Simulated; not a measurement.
Reactions of CH4Cl2SSi (`C[Si](S)(Cl)Cl`).

Computed with an electronic-structure code on PBE0-D4/def2-TZVP structures; ΔE is electronic, products minus reactants. CCSD(T)/CBS is the MP2 limit (def2-TZVPP, def2-QZVPP) plus CCSD(T) − MP2 in def2-TZVPP, frozen cores. This one scheme is used for every species. DFT in def2-TZVPP. Open shells (•) are unrestricted, without spin–orbit coupling. One conformer a species, not always the lowest.

```
                                                               reaction  ωB97M-V (kJ/mol)  MP2/CBS(def2) (kJ/mol)  r2SCAN-D4 (kJ/mol)  HF/CBS(def2) (kJ/mol)
                       `C[Si](S)(Cl)Cl` + HCl → `S[Si](Cl)(Cl)Cl` + CH₄               -85                     -89                 -88                    -87
                         `C[Si](S)(Cl)Cl` + NH₃ → `C[Si](N)(S)Cl` + HCl                33                      38                  36                     29
    `C[Si](S)(Cl)Cl` + `OC(O)[SiH3]` → `C[Si](O)(S)Cl` + `OC([SiH3])Cl`               -21                     -25                 -23                    -26
    `C[Si](S)(Cl)Cl` + `CS[SiH2]BCl` → `S[Si](Cl)(Cl)Cl` + `CB[SiH2]SC`                 8                       9                   8                      5
                           `C[Si](S)(Cl)Cl` + H₂ → `C[SiH](Cl)Cl` + H₂S                41                      54                  47                     10
                            `C[Si](S)(Cl)Cl` + H₂ → `C[SiH](S)Cl` + HCl                83                      94                  87                     61
                         `C[Si](S)(Cl)Cl` + H–F → `C[Si](F)(S)Cl` + HCl               -47                     -34                 -48                    -64
                           `C[Si](S)(Cl)Cl` → `[CH3]`• + `S[Si](Cl)Cl`•               406                     419                 366                    288
`C[Si](S)(Cl)Cl` + `C[Si](C)(O)Cl` → `C[Si](C)(Cl)Cl` + `C[Si](O)(S)Cl`               -10                     -10                 -11                    -11
        `C[Si](S)(Cl)Cl` + `CCC(C)C#N` → `C[Si](Cl)(Cl)C#N` + `CCC(C)S`                73                      72                  76                     77
```

Give the CCSD(T)/CBS values in the same order. (An estimate is asked.)

The program gave: -83, 33, -24, 11, 42, 82, -43, 403, -10, 70 kJ/mol.

Largest T1 diagnostic: 0.013, for `S[Si](Cl)Cl`•.

Wall times of runs on species here (2 to 15 atoms): PBE0-D4/def2-TZVPP single point (24 runs), 0.05 to 16 s each on 2 to 4 threads, plus one NVIDIA H100 GPU for one of the runs; B97M-V/def2-TZVPP single point (21 runs), 0.15 to 19 s each on 2 to 4 threads, plus one NVIDIA H100 GPU for one of the runs; MP2/def2-QZVPP single point (17 runs), 2.9 to 42 s each on 2 to 4 threads, plus one NVIDIA H100 GPU for 2 of the runs; PBE0-D4/def2-TZVP vibrational analysis (21 runs), 0.15 s to 4.7 min each on 2 to 4 threads, plus one NVIDIA H100 GPU for 2 of the runs. They ran on various AMD EPYC, Arm Neoverse and Intel Xeon processors (where recorded). Some hosts and some GPUs were shared with other jobs. The program was a development build.
